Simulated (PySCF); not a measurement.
Method: PySCF with TPSSh-D3(BJ)/def2-TZVP // BP86-D3(BJ)/def2-SVP. All species are isolated molecules in the gas phase. One relaxed conformer stands for a flexible species; it need not be the lowest. 

Reference species: [Hf(OCH3)4] (neutral, multiplicity 1).

| Quantity | Value |
|---|---|
| HOMO | -6.70 eV |
| mean distance from the central atom to its bonded neighbours | 1.947 Å |
| HOMO–LUMO gap | 6.69 eV |

Changed species: [Ti(OCH3)4] (M = Ti; the reference has M = Hf).

### Question
What does the change do to the HOMO, mean distance from the central atom to its bonded neighbours and HOMO–LUMO gap?

### Answer
the HOMO falls by 0.14 eV, to -6.84 eV; the mean distance from the central atom to its bonded neighbours falls by 0.144 Å, to 1.803 Å; the HOMO–LUMO gap decreases by 1.15 eV, to 5.54 eV.
